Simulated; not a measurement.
Gas-phase electronic energies from the program, PBE0-D4/def2-TZVP geometries. CBS: MP2 limit from def2 TZ/QZ plus the TZ coupled-cluster correction, frozen cores. Functionals use def2-TZVPP. One conformer a species, not always the lowest.

Consider the formal exchange of groups at the Si–O bond: `BO[Si](C)(F)S` + propane → `C[SiH](F)S` + `BOC(C)C`.

`BO[Si](C)(F)S`:

Cartesian coordinates in Å:
```
B -1.908 1.237 0.093
O -1.380 0.183 -0.562
Si 0.082 -0.564 -0.572
C 1.377 0.308 0.409
F 0.554 -0.581 -2.092
S -0.340 -2.532 0.087
H -1.240 1.857 0.878
H -3.048 1.526 -0.134
H 2.323 -0.235 0.353
H 1.087 0.385 1.458
H 1.540 1.314 0.015
H 0.953 -2.898 0.066
```

`CCC`:

Z-matrix (Å, degrees):
```
C
C 1 1.519
H 1 1.094 2 111.1
H 1 1.094 2 111.1 3 119.5
H 1 1.093 2 111.7 3 -120.3
C 2 1.519 1 112.7 3 -59.7
H 2 1.095 1 109.5 3 178.2
H 2 1.095 1 109.5 3 62.4
H 6 1.094 2 111.0 1 59.7
H 6 1.093 2 111.7 1 -180.0
H 6 1.094 2 111.1 1 -59.7
```

`C[SiH](F)S`:

Z-matrix (Å, degrees):
```
C
Si 1 1.851
H 1 1.092 2 110.4
H 1 1.093 2 110.9 3 120.2
H 1 1.093 2 110.3 3 -120.1
F 2 1.602 1 107.5 3 177.3
S 2 2.125 1 112.7 3 -60.4
H 2 1.481 1 113.7 3 58.6
H 7 1.344 2 94.5 1 -44.6
```

`BOC(C)C`:

Cartesian coordinates in Å:
```
B -0.751 -1.396 1.587
O -0.635 -0.220 0.960
C 0.173 -0.050 -0.207
C -0.726 0.368 -1.350
C 1.241 0.975 0.101
H -0.165 -2.365 1.176
H -1.453 -1.431 2.557
H 0.642 -1.014 -0.440
H -0.141 0.512 -2.260
H -1.485 -0.392 -1.544
H -1.231 1.306 -1.110
H 0.784 1.929 0.374
H 1.878 1.134 -0.772
H 1.869 0.645 0.930
```

CCSD(T)/CBS gives +164.6 kJ/mol.

Question: Another level gave +162.4 kJ/mol. Which?
A. MP2/def2-TZVPP
B. CCSD(T)/def2-TZVPP
C. PBE-D4/def2-TZVPP
D. PBE0-D4/def2-TZVPP

Answer: B. CCSD(T)/def2-TZVPP 162.4, PBE0-D4 158.4, MP2/def2-TZVPP 168.5, PBE-D4 149.8 kJ/mol.

Largest T1 diagnostic among the species: 0.012.

In def2-TZVPP, CCSD(T) changes the Hartree–Fock value by −11.9 kJ/mol (the triples alone add −2.9 kJ/mol) and MP2 changes it by −5.9 kJ/mol. From PBE to PBE0 (25 % exact exchange), in def2-TZVPP and without D4, ΔE moves by +8.7 kJ/mol.

CCSD(T)/CBS has its own doubt, a few kJ/mol and more with outer-core shells, so smaller differences from it don't rank the levels.

Wall times of runs on species here (9 to 14 atoms): PBE-D4/def2-TZVPP single point (4 runs), 1.8 to 2.6 s each on 2 to 4 threads, plus one NVIDIA H100 GPU for one of the runs; PBE0-D4/def2-TZVPP single point (4 runs), 1.6 to 2.9 s each on 2 to 4 threads, plus one NVIDIA H100 GPU for one of the runs; CCSD(T)/def2-TZVPP single point (4 runs), 3.8 s to 3.6 min each on 2 to 4 threads, plus one NVIDIA H100 GPU for one of the runs; PBE0-D4/def2-TZVP vibrational analysis (3 runs), 81 s to 2.8 min each on 2 to 4 threads. The processor was AMD EPYC 7R13 (where recorded). Some hosts and some GPUs were shared, and the program was a development build.
